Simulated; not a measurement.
Species: Np66+. Configuration: [Ar] 3d9.

Method: non-relativistic Kohn-Sham, TPSS, spin-polarised, spherical densities, point nucleus; open shells are filled with parallel spins first (spin-orbit coupling, left out, can overturn this in heavy ions); meta-GGA in the generalised Kohn-Sham scheme; relativity is left out, which matters for an element this heavy; computed with a radial shooting solver on a logarithmic mesh with Libxc functionals.

Energy parts (hartree):
| part | energy |
|---|---|
| total | -22342.2111 |
| kinetic | 22340.6580 |
| electron-nucleus | -47618.3752 |
| Hartree | 3212.2359 |
| exchange-correlation | -276.7298 |

Orbitals (lengths in bohr, moments of r in powers of bohr; <r^-3> diverges for s and p1/2):
orbital	occ.	eigenvalue (hartree)	<r^2>	<r>	<1/r>	<r^-3>
1s up	1	-3936.482	0.0003528	0.01625	92.47	-
1s down	1	-3936.482	0.0003528	0.01625	92.47	-
2s up	1	-811.6343	0.005376	0.06777	22.01	-
2s down	1	-811.4158	0.005374	0.06776	22.02	-
2p up	3	-791.2716	0.003945	0.05714	22.04	29280
2p down	3	-791.1154	0.003943	0.05713	22.04	29290
3s up	1	-309.9451	0.03053	0.1640	8.960	-
3s down	1	-309.7494	0.03055	0.1640	8.955	-
3p up	3	-300.5903	0.02767	0.1550	8.913	7106
3p down	3	-300.3689	0.02769	0.1551	8.908	7095
3d up	5	-283.8966	0.02067	0.1338	8.829	1296
3d down	4	-283.5967	0.02069	0.1338	8.826	1295
4s up	0	-161.9770	0.1071	0.3088	4.728	-
4s down	0	-161.9115	0.1071	0.3089	4.726	-
4p up	0	-157.7788	0.1035	0.3026	4.689	2620
4p down	0	-157.7059	0.1036	0.3027	4.687	2616

The highest occupied level is 3d down at -7717.1 eV. The density falls to 0.001 e/bohr^3 at r = 0.51 bohr. The spin density at the nucleus is -5.77 e/bohr^3 (1s -0.05, 2s -14.62, 3s 8.90). For comparison, the ionisation energy in NIST's Atomic Spectra Database is 7770 eV (theoretical). In exact Kohn-Sham theory the highest level is minus the ionisation energy; the functional's error, spin-orbit coupling or QED terms that a run lacks, the filling of open shells and the uncertainty of a tabulated value can all part the two.

Time and hardware: the calculation behind this needed 0.1 s of wall time on one thread (processor not recorded).
